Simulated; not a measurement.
C₂H₉FSi, singlet: at the end structure of a reaction step.

Input (in.yaml):

```yaml
crystal:
  periodic: [false, false, false]
  atoms:
    - {symbol: Si, position_ang: [-0.087679, 0.403515, 0.685317]}
    - {symbol: F, position_ang: [2.443664, -0.717187, -1.217399]}
    - {symbol: C, position_ang: [-0.604213, -1.388986, 0.698696]}
    - {symbol: C, position_ang: [-0.575795, 1.281787, -0.886416]}
    - {symbol: H, position_ang: [-0.614262, 1.118271, 1.880177]}
    - {symbol: H, position_ang: [2.197322, -0.269835, -0.439425]}
    - {symbol: H, position_ang: [1.412206, 0.469401, 0.823263]}
    - {symbol: H, position_ang: [-1.690459, -1.477705, 0.618138]}
    - {symbol: H, position_ang: [-0.154584, -1.921693, -0.142743]}
    - {symbol: H, position_ang: [-0.292010, -1.882924, 1.621329]}
    - {symbol: H, position_ang: [-0.126292, 0.790855, -1.752942]}
    - {symbol: H, position_ang: [-0.246617, 2.323057, -0.875268]}
    - {symbol: H, position_ang: [-1.661283, 1.271443, -1.012627]}
basis:
  gaussian: {orbitals: def2-TZVPP}
hamiltonian: {xc: {name: CAM-B3LYP}, dispersion: d4}
```

Command:

```bash
dft run in.yaml --threads 4 --pin off --events-out ev --progress --plain --max-ram 9574MiB
```

Output of the program:

```
Functional definition: CAM-B3LYP
  name "CAM-B3LYP"
  cite "Yanai, Tew & Handy, Chem. Phys. Lett. 393, 51 (2004) doi:10.1016/j.cplett.2004.06.011"
  cite "Iikura, Tsuneda, Yanai & Hirao, J. Chem. Phys. 115, 3540 (2001) doi:10.1063/1.1383587"
  cite "Becke, Phys. Rev. A 38, 3098 (1988) doi:10.1103/PhysRevA.38.3098"
  cite "Lee, Yang & Parr, Phys. Rev. B 37, 785 (1988) doi:10.1103/PhysRevB.37.785"
  cite "Vosko, Wilk & Nusair, Can. J. Phys. 58, 1200 (1980) doi:10.1139/p80-159"
  parameter alpha = 0.19
  parameter beta = 0.46
  parameter omega = 0.33/bohr
  parameter ac = 0.81
  # Exact exchange under (alpha + beta erf(omega r))/r, Becke's under what is left of 1/r.
  exchange = (1 - alpha - beta)*b88_x + beta*b88_x_sr(omega) + alpha*exact_x + beta*exact_x_lr(omega)
  correlation = (1 - ac)*vwn5_c + ac*lyp_c
1338 factors; their error is unknown
357 factors; integrals over basis functions are off by at most 1.0e-5 eV
mean field evaluation 1: about -12808.4471 eV, gradient 6.5e1 eV
mean field evaluation 2: about -12808.7590 eV, gradient 6.4e1 eV
mean field evaluation 4: about -12816.6332 eV, gradient 2.5e0 eV
mean field evaluation 8: about -12816.6426 eV, gradient 5.1e-2 eV
mean field evaluation 16: about -12816.6495 eV, gradient 6.2e-5 eV
mean field -12816.64945634 eV, -471.0031800835 hartree, gradient 6.2e-5 eV, S^2 0.000000; 0 other end points of the search recorded, 0 dependent functions left out
reference -12816.64959538 eV, -471.0031851930 hartree; 22, 22 occupied and 239, 239 virtual orbitals, 1338 factors
Total energy: -12816.82641804 eV, -471.0096833062 hartree
```

The run took about 6.5 s on 4 CPU threads of an AMD EPYC (shared host).
